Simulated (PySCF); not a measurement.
Two structures of CH3BF2, singlet, reached by relaxing down either side of one saddle point (PBE0-D4/def2-TZVP). Energies are electronic, without zero-point energy. Program: PySCF 2.14 with density fitting (its default auxiliary sets; JK sets also for MP2 and CCSD(T)). Basis: def2-TZVPP and def2-QZVPP. Cores are frozen in the correlated methods. Extrapolation: Hartree–Fock as exp(−7.88 √X), correlation as X^−2.97. First:

B1  (0.450, -0.500, 0.539)
F2  (1.281, -1.423, 0.082)
C3  (-0.369, 0.403, -0.426)
H4  (0.306, 0.952, -1.089)
F5  (0.367, -0.401, 1.856)
H6  (-0.994, -0.215, -1.076)
H7  (-1.004, 1.116, 0.098)
(Å)

Second:

```csv
atom,x (Å),y (Å),z (Å)
B1,-0.5094,0.0702,1.0372
F2,1.9940,-0.6550,-0.7719
C3,-0.7135,0.2872,-0.3154
H4,1.1141,-0.3492,-0.6099
F5,-0.2709,-0.1467,2.2682
H6,-1.2076,-0.4547,-0.9323
H7,-0.5773,1.2704,-0.7509
```

(1) Which bonds change from the first to the second?

(2) Give the saddle point's structure and its height above each. (Judge from chemistry; the value comes from the calculation.)

No T1 diagnostic of these runs exceeds 0.014.

## Answers

(1) CH₃BF₂ ([CH3][B]([F])[F]) → CH₂BF ([CH2][B][F]) + HF; bonds formed: F2–H4; bonds broken: B1–F2, C3–H4.

(2) Computed: 4.165 eV above the first and 0.388 eV above the second (CCSD(T) at an estimated basis limit (MP2 extrapolated from triple and quadruple zeta, plus CCSD(T) − MP2 in triple zeta)).
B1  (0.156, -0.189, 0.713)
F2  (1.322, -0.936, -0.391)
C3  (-0.713, 0.398, -0.242)
H4  (0.882, -0.127, -0.820)
F5  (0.671, -0.289, 1.895)
H6  (-0.984, -0.107, -1.164)
H7  (-1.333, 1.250, 0.010)
(Å)

Labels in which every atom is bracketed show which atoms are joined, not bond orders.

For scale, one of the runs: CCSD(T)/def2-TZVPP, 166 basis functions, launched by `OMP_NUM_THREADS=4 python run.py`. The run took 2.6 min on 4 CPU threads of a Oxide Virtual Turin-like (shared host), with 1.6 GiB of host memory at its peak.
